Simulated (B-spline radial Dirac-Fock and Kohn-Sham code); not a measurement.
**Scattering functions of Mg⁺**

System: magnesium as Mg⁺, configuration [Ne] 3p1 (not the ground configuration).

Model: configuration-average Dirac-Fock orbitals. Program: a radial atomic solver. f₀ is the Fourier transform of the spherical electron density, S the Waller-Hartree incoherent function, and s = sin θ/λ.

```
s (Å⁻¹)      f₀       S
      0  11.000   0.000
    0.1  10.001   1.290
   0.12   9.719   1.533
   0.15   9.323   1.864
   0.18   8.955   2.204
   0.22   8.481   2.697
   0.27   7.873   3.359
   0.33   7.110   4.167
    0.4   6.213   5.067
   0.49   5.143   6.093
    0.6   4.053   7.100
   0.74   3.044   8.017
   0.91   2.283   8.719
   1.11   1.797   9.211
   1.36   1.493   9.596
   1.67   1.287   9.940
   2.05   1.095  10.265
   2.51   0.885  10.546
   3.07   0.663  10.757
   3.76   0.456  10.889
   4.61   0.287  10.957
   5.65   0.167  10.986
   6.92   0.091  10.996
```

f₀ starts at the number of electrons, 11, and has fallen to half at s ≈ 0.46 Å⁻¹. The sum of ⟨r²⟩ over the electrons is 18.94 bohr².

Values without a named source are computed, but for edge energies of neutral atoms, which are taken from tables.
